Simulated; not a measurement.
All-electron atom: Am3+ in [Hg] 5f6 6p5 6d1 (not the ground configuration).

Method: scalar-relativistic Kohn-Sham, r2SCAN, spin-polarised, spherical densities, finite nucleus; open shells are filled with parallel spins first (spin-orbit coupling, left out, can overturn this in heavy ions); meta-GGA in the generalised Kohn-Sham scheme; Fermi nuclear charge, rms radius 5.9048 fm; computed with a radial shooting solver on a logarithmic mesh with Libxc functionals.

Energy parts (hartree):
| part | energy |
|---|---|
| total | -30367.5527 |
| kinetic | 36162.0366 |
| electron-nucleus | -77183.3092 |
| Hartree | 11153.5686 |
| exchange-correlation | -499.8487 |

Orbitals (lengths in bohr, moments of r in powers of bohr):
orbital  occ.  eigenvalue (hartree)   <1/r>       <r^4>
1s up       1             -4614.572   130.0   1.651e-07
1s down     1             -4614.570   130.0   1.651e-07
2s up       1             -875.8534   30.69  0.00002223
2s down     1             -875.8519   30.69  0.00002223
2p up       3             -719.7844   25.17  0.00002091
2p down     3             -719.7819   25.17  0.00002091
3s up       1             -224.8340   11.29   0.0007810
3s down     1             -224.7966   11.29   0.0007808
3p up       3             -181.6961   9.747   0.0009552
3p down     3             -181.6567   9.748   0.0009550
3d up       5             -145.9093   8.997   0.0007425
3d down     5             -145.8785   8.998   0.0007422
4s up       1             -59.49278   4.932     0.01548
4s down     1             -59.47291   4.930     0.01550
4p up       3             -45.36776   4.311     0.02180
4p down     3             -45.35432   4.309     0.02180
4d up       5             -31.69220   3.891     0.02722
4d down     5             -31.67553   3.890     0.02718
4f up       7             -17.46359   3.547     0.02990
4f down     7             -17.43037   3.547     0.02975
5s up       1             -14.30819   2.232      0.2733
5s down     1             -14.19565   2.243      0.2692
5p up       3              -9.90651   1.921      0.4512
5p down     3              -9.75393   1.933      0.4434
5d up       5              -5.36808   1.607      0.8953
5d down     5              -5.17892   1.619      0.8813
6s up       1              -3.04922  0.9694       6.137
6s down     1              -2.84801  0.9572       6.496
6p up       3              -1.94699  0.7810       13.57
6p down     2              -1.77659  0.7650       14.68
5f up       6              -1.23978   1.083       6.032
5f down     0              -1.02797   1.077       6.849
6d up       1              -0.91660  0.5459       57.12
7s up       0              -0.86920  0.4179       150.8
6d down     0              -0.77804  0.5265       70.35
7s down     0              -0.75596  0.4006       190.3
7p up       0              -0.61680  0.3291       366.6

The highest occupied level is 6d up at -24.942 eV. The configuration is held as typed, so some empty levels lie below it. Summed over all electrons, <r^2> = 52.89 bohr^2, which gives a Langevin (diamagnetic) susceptibility term of -41.9 x 10^-6 cm^3/mol. The density falls to 0.001 e/bohr^3 at r = 3.68 bohr. Spin moment in Bohr magnetons: 8.

The calculation behind this took 0.35 s of wall time on one thread (processor not recorded).
